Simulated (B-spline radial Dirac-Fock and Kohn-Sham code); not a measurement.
The free copernicium atom: differential elastic cross section for positrons at 60.4 keV

Model: relativistic (Dirac) partial waves in the static field of the Dirac-Fock atom, without polarisation or absorption potentials. Program: a radial atomic solver.

The run's input, task.json:

```json
{"items": [{
  "Z": 112,
  "q": 0,
  "cfg": [[1, 0, 2], [2, 0, 2], [2, 1, 6], [3, 0, 2], [3, 1, 6], [3, 2, 10], [4, 0, 2], [4, 1, 6], [4, 2, 10], [4, 3, 14], [5, 0, 2], [5, 1, 6], [5, 2, 10], [5, 3, 14], [6, 0, 2], [6, 1, 6], [6, 2, 10], [7, 0, 2]],
  "A": 285,
  "rrms": 6.0716,
  "do": "elastic",
  "energies": [[60400.0, 1]],
  "theta": [0, 10, 20, 30, 40, 50, 60, 70, 80, 90, 100, 110, 120, 130, 140, 150, 160, 170, 180]
}]}
```

Launch: `python xray2_run.py task.json out`

| θ (°) | dσ/dΩ (Å²/sr) | Sherman function |
| --- | --- | --- |
| 0 | 161 | 0.000 |
| 10 | 0.196 | 0.001 |
| 20 | 0.0197 | 0.002 |
| 30 | 0.00500 | 0.003 |
| 40 | 0.00182 | 0.005 |
| 50 | 0.000830 | 0.006 |
| 60 | 0.000442 | 0.007 |
| 70 | 0.000263 | 0.008 |
| 80 | 0.000170 | 0.009 |
| 90 | 0.000117 | 0.009 |
| 100 | 8.58e-05 | 0.009 |
| 110 | 6.59e-05 | 0.009 |
| 120 | 5.29e-05 | 0.008 |
| 130 | 4.42e-05 | 0.007 |
| 140 | 3.82e-05 | 0.006 |
| 150 | 3.43e-05 | 0.005 |
| 160 | 3.17e-05 | 0.003 |
| 170 | 3.03e-05 | 0.002 |
| 180 | 2.98e-05 | 0.000 |

The total elastic cross section is 0.409 Å², the first transport cross section 0.00329 Å² and the second, weighted with (3/2) sin²θ, 0.00775 Å². The mean deflection is ⟨1 − cos θ⟩ = 0.00804, and 0.091 % of the collisions scatter beyond 90°.

Values without a named source are computed, but for edge energies of neutral atoms, which are taken from tables.
